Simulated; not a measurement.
All-electron calculation, scalar-relativistic Kohn-Sham, LB94 model potential, spin-unpolarised, spherical densities, finite nucleus; Fermi nuclear charge, rms radius of each element as measured or else 0.836 A^(1/3) + 0.57 fm. Program: a radial shooting solver on a logarithmic mesh with Libxc functionals. Response by self-consistent Sternheimer equations with the Hartree and adiabatic LDA kernel, the relativistic mass of each level held fixed and spin-orbit coupling left out. Estimate the static dipole polarisabilities of Cl6+ ([Ne] 3s1) and Mg+ ([Ne] 3s1) and the C6 coefficients of the three pairs.

Answer. alpha = 1.589 and 23.70 bohr^3; C6 = 1.286 (Cl6+-Cl6+), 9.043 (Cl6+-Mg+), 86.02 (Mg+-Mg+) hartree bohr^6.

Time and hardware: two timed runs behind this took 0.16 s of wall time each, on one thread (processor not recorded).
